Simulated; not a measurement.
Program: an electronic-structure code.

Input:

```yaml
crystal:
  periodic: [false, false, false]
  atoms:
    - { symbol: B, position_ang: [0.167369, -0.66951, 0.202947] }
    - { symbol: "N", position_ang: [0.005617, -0.196457, 1.532548] }
    - { symbol: H, position_ang: [-0.878223, -0.124023, 2.016856] }
    - { symbol: H, position_ang: [0.809524, -0.023358, 2.122315] }
    - { symbol: O, position_ang: [1.440922, -0.827128, -0.278998] }
    - { symbol: H, position_ang: [1.432091, -1.114514, -1.199304] }
    - { symbol: O, position_ang: [-0.886173, -0.96856, -0.633823] }
    - { symbol: H, position_ang: [-1.755137, -0.809105, -0.251139] }
    - { symbol: H, position_ang: [-0.524373, 3.11676, 1.13579] }
    - { symbol: H, position_ang: [-0.361313, 2.372794, 1.176806] }
basis:
  gaussian: { orbitals: def2-SVP }
hamiltonian:
  xc: b3lyp
  dispersion: d4
neb:
  order_check: false
  images: 9
  f_tol: 0.5
  max_iterations: 8
  final_atoms:
    - { symbol: B, position: [0.08981504, 0.36012682, -0.44060763] }
    - { symbol: "N", position: [-0.16169091, 0.32272024, 2.07321143] }
    - { symbol: H, position: [-0.41631534, -0.40186833, 2.74696635] }
    - { symbol: H, position: [0.74618746, 0.68829195, 2.36414773] }
    - { symbol: O, position: [1.20320439, -0.43633426, -0.51687904] }
    - { symbol: H, position: [1.01289848, -1.37458226, -0.63825506] }
    - { symbol: O, position: [-1.18167772, -0.03732372, -0.76410156] }
    - { symbol: H, position: [-1.28391353, -0.9905537, -0.87445036] }
    - { symbol: H, position: [0.27577061, 1.5446871, -0.31819178] }
    - { symbol: H, position: [-0.83397449, 1.08173517, 2.19215792] }
  initial_path: idpp
```

Command:

```bash
$ dft run input.yaml --threads 2 --pin off --max-ram 3072MiB --backend cpu --events-out ev --progress --plain --runs-dir out
```

Q: Does this input run?

A: The program refused the input.

```
Error: 10 input errors — fix all and re-run
  1. invalid value for `neb.final_atoms`: atom 0 takes position alone, and under basis.gaussian position_ang alone
  2. invalid value for `neb.final_atoms`: atom 1 takes position alone, and under basis.gaussian position_ang alone
  3. invalid value for `neb.final_atoms`: atom 2 takes position alone, and under basis.gaussian position_ang alone
  4. invalid value for `neb.final_atoms`: atom 3 takes position alone, and under basis.gaussian position_ang alone
  5. invalid value for `neb.final_atoms`: atom 4 takes position alone, and under basis.gaussian position_ang alone
  6. invalid value for `neb.final_atoms`: atom 5 takes position alone, and under basis.gaussian position_ang alone
  7. invalid value for `neb.final_atoms`: atom 6 takes position alone, and under basis.gaussian position_ang alone
  8. invalid value for `neb.final_atoms`: atom 7 takes position alone, and under basis.gaussian position_ang alone
  9. invalid value for `neb.final_atoms`: atom 8 takes position alone, and under basis.gaussian position_ang alone
 10. invalid value for `neb.final_atoms`: atom 9 takes position alone, and under basis.gaussian position_ang alone
```

Run time: the B3LYP-D4/def2-SVP path search behind this (10 atoms in its input) lasted 0.03 s of wall time on 2 threads of Arm Neoverse V1. The host was shared with other jobs. The program was a development build.
